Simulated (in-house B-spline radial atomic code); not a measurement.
Successive ionisation energies of fermium; each step leads to the configuration of the next row (after the last: [Rn] 5f5). Dirac energy differences include first-order Breit, QED and recoil terms. NIST's values go from ground level to ground level; the uncertainty of those that are theory runs from under 0.1 % in few-electron ions to several per cent in heavy many-electron ones. Computed with a B-spline radial code for spherical atoms: Dirac-Hartree-Fock, average of the configuration, finite nuclei.

```json
{"ion": "Fm", "configuration": "[Rn] 5f12 7s2", "ionisation energy (eV)": "5.33", "tabulated value (eV)": "6.5", "tabulated kind": "semi-empirical", "computed minus tabulated (eV)": "-1.17", "highest orbital": "7s1/2", "largest mean radius (bohr)": "4.1322"}
{"ion": "Fm+", "configuration": "[Rn] 5f12 7s1", "ionisation energy (eV)": "11.53", "tabulated value (eV)": "12.4", "tabulated kind": "semi-empirical", "computed minus tabulated (eV)": "-0.87", "highest orbital": "7s1/2", "largest mean radius (bohr)": "3.7005"}
{"ion": "Fm2+", "configuration": "[Rn] 5f12", "ionisation energy (eV)": "?", "tabulated value (eV)": "?", "tabulated kind": "semi-empirical", "computed minus tabulated (eV)": "?", "highest orbital": "?", "largest mean radius (bohr)": "?"}
{"ion": "Fm3+", "configuration": "[Rn] 5f11", "ionisation energy (eV)": "39.64", "tabulated value (eV)": "39.3", "tabulated kind": "semi-empirical", "computed minus tabulated (eV)": "0.34", "highest orbital": "5f7/2", "largest mean radius (bohr)": "1.6183"}
{"ion": "Fm4+", "configuration": "[Rn] 5f10", "ionisation energy (eV)": "?", "tabulated value (eV)": "?", "tabulated kind": "tabulated theory", "computed minus tabulated (eV)": "?", "highest orbital": "?", "largest mean radius (bohr)": "?"}
{"ion": "Fm5+", "configuration": "[Rn] 5f9", "ionisation energy (eV)": "75.89", "tabulated value (eV)": "74", "tabulated kind": "tabulated theory", "computed minus tabulated (eV)": "1.89", "highest orbital": "5f7/2", "largest mean radius (bohr)": "1.5216"}
{"ion": "Fm6+", "configuration": "[Rn] 5f8", "ionisation energy (eV)": "95.58", "tabulated value (eV)": "93", "tabulated kind": "tabulated theory", "computed minus tabulated (eV)": "2.58", "highest orbital": "5f7/2", "largest mean radius (bohr)": "1.48"}
{"ion": "Fm7+", "configuration": "[Rn] 5f7", "ionisation energy (eV)": "116.19", "tabulated value (eV)": "120", "tabulated kind": "tabulated theory", "computed minus tabulated (eV)": "-3.81", "highest orbital": "5f7/2", "largest mean radius (bohr)": "1.4422"}
{"ion": "Fm8+", "configuration": "[Rn] 5f6", "ionisation energy (eV)": "137.66", "tabulated value (eV)": "136", "tabulated kind": "tabulated theory", "computed minus tabulated (eV)": "1.66", "highest orbital": "6p3/2", "largest mean radius (bohr)": "1.4075"}
```

Q: Fill in the row of Fm2+.

A: ionisation energy (eV): 23.38; tabulated value (eV): 23.2; computed minus tabulated (eV): 0.18; highest orbital: 5f7/2; largest mean radius (bohr): 1.6742.

Q: Fill in the row of Fm4+.

A: ionisation energy (eV): 57.20; tabulated value (eV): 55; computed minus tabulated (eV): 2.20; highest orbital: 5f7/2; largest mean radius (bohr): 1.5675.

Q: Where is the largest jump?

A: From Fm to Fm+, by a factor of 2.16 (5.3279 to 11.531 eV); the highest orbital goes from 7s1/2 to 7s1/2.

Where a p, d or f electron is removed, the computed value is a mean over both j, so it misses the tabulated one by a part of the spin-orbit splitting; averaging over terms and missing correlation add to the gap, relatively most at low charge.

Time and hardware: 10 timed runs behind this took 1.4 to 2.7 s of wall time each (median 2 s), on one thread (processor not recorded).
